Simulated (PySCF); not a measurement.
# $^{29}$Si chemical shifts

[PySCF 2.14.0 with density-fitted response routines: geometry from GFN2-xTB; σ from GIAO-PBE0/pcSseg-1; a single conformation; no solvent; relativity neglected; rapidly exchanging positions averaged]

Shieldings were converted by a linear fit to measured shifts: $^{29}$Si (scatter 8.9 ppm rms, 25.8 ppm with the 6 outliers that the fit left out vs TMS, solution or neat liquid). Occasional misses reach two or three times the rms, and more in compound classes unlike the fitted ones.

**Question.** Give the $^{29}$Si shifts of `C=CC[SiH2]CC(F)=C(F)F`, `C#C[SiH2]S[Si@@H](C)CO[SiH3]`, `C[Si@@H]([SiH3])COCC(Cl)Cl`, `[SiH3][SiH2]O[C@@]12C[C@@H]1[C@H]2S[SiH3]`, `O=C(O)CC(=C=S)S[SiH3]`, `FC(F)=C(F)C[SiH2]C1CC1`, `C[SiH2]C[C@H](CF)[SiH2]Cl`, `FCC1=C[Si@@H](N[SiH3])C=C1`.

**Answer.** 
| compound | environment | δ (ppm) |
| --- | --- | --- |
| C=CC[SiH2]CC(F)=C(F)F | silicon bonded to 2 C, 2 H | -38.9 |
| [CH:1]#[C:2][SiH2:3][S:4][Si@@H:5]([CH3:6])[CH2:7][O:8][SiH3:9] | Si5: silicon bonded to 2 C, S, H | -10.1 |
| [CH:1]#[C:2][SiH2:3][S:4][Si@@H:5]([CH3:6])[CH2:7][O:8][SiH3:9] | Si9: silicon bonded to O, 3 H | -34.4 |
| [CH:1]#[C:2][SiH2:3][S:4][Si@@H:5]([CH3:6])[CH2:7][O:8][SiH3:9] | Si3: silicon bonded to C, S, 2 H | -53.4 |
| [CH3:1][Si@@H:2]([SiH3:3])[CH2:4][O:5][CH2:6][CH:7]([Cl:8])[Cl:9] | Si2: silicon bonded to 2 C, Si, H | -38.4 |
| [CH3:1][Si@@H:2]([SiH3:3])[CH2:4][O:5][CH2:6][CH:7]([Cl:8])[Cl:9] | Si3: silicon bonded to Si, 3 H | -101.8 |
| [SiH3:1][SiH2:2][O:3][C@@:4]12[CH2:5][C@@H:6]1[C@H:7]2[S:8][SiH3:9] | Si2: silicon bonded to O, Si, 2 H | -27.8 |
| [SiH3:1][SiH2:2][O:3][C@@:4]12[CH2:5][C@@H:6]1[C@H:7]2[S:8][SiH3:9] | Si9: silicon bonded to S, 3 H | -47.1 |
| [SiH3:1][SiH2:2][O:3][C@@:4]12[CH2:5][C@@H:6]1[C@H:7]2[S:8][SiH3:9] | Si1: silicon bonded to Si, 3 H | -104.7 |
| O=C(O)CC(=C=S)S[SiH3] | silicon bonded to S, 3 H | -43.7 |
| FC(F)=C(F)C[SiH2]C1CC1 | silicon bonded to 2 C, 2 H | -33.3 |
| [CH3:1][SiH2:2][CH2:3][C@H:4]([CH2:5][F:6])[SiH2:7][Cl:8] | Si7: silicon bonded to C, Cl, 2 H | -14.0 |
| [CH3:1][SiH2:2][CH2:3][C@H:4]([CH2:5][F:6])[SiH2:7][Cl:8] | Si2: silicon bonded to 2 C, 2 H | -44.0 |
| [F:1][CH2:2][C:3]1=[CH:4][Si@@H:5]([NH:6][SiH3:7])[CH:8]=[CH:9]1 | Si5: silicon bonded to 2 C, N, H, in a 5-membered ring | -19.9 |
| [F:1][CH2:2][C:3]1=[CH:4][Si@@H:5]([NH:6][SiH3:7])[CH:8]=[CH:9]1 | Si7: silicon bonded to N, 3 H | -51.2 |

Time and hardware: 8 timed runs behind this (PBE0/pcSseg-1 NMR shielding; inputs of 15 to 21 atoms) took 40 s to 1.8 min of wall time each (median 83 s), on one thread of various AMD EPYC and Arm Neoverse processors. The hosts were shared with other jobs, which can slow a run.
